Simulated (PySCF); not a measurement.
Constitutional and geometric isomers with formula C2H2ClF. All species are isolated molecules in the gas phase. Strings in code marks are SMILES.

The S1 excitation (TDA) from two functionals at the same geometries (PBE0-D4/def2-TZVP), both in PySCF: PBE-D3(BJ)/def2-TZVP and PBE0-D4/def2-TZVP. Excitations are Tamm–Dancoff values on a coarser integration grid. The basis has no diffuse functions, so Rydberg states are missing or too high.

```tsv
species	PBE0-D4/def2-TZVP (eV)
`ClC(F)=C`	6.84
`C(/F)=C\Cl`	6.46
`Cl/C=C\F`	6.57
```

Question: What does PBE-D3(BJ)/def2-TZVP give for each?

Answer: 
- `ClC(F)=C`: 6.38
- `C(/F)=C\Cl`: 6.06
- `Cl/C=C\F`: 6.18
Over these rows, drawn at random from the members with no instability flagged (it was tested for open shells, ions and some series alone), PBE minus PBE0-D4: mean -0.42 eV, from -0.46 eV to -0.39 eV.
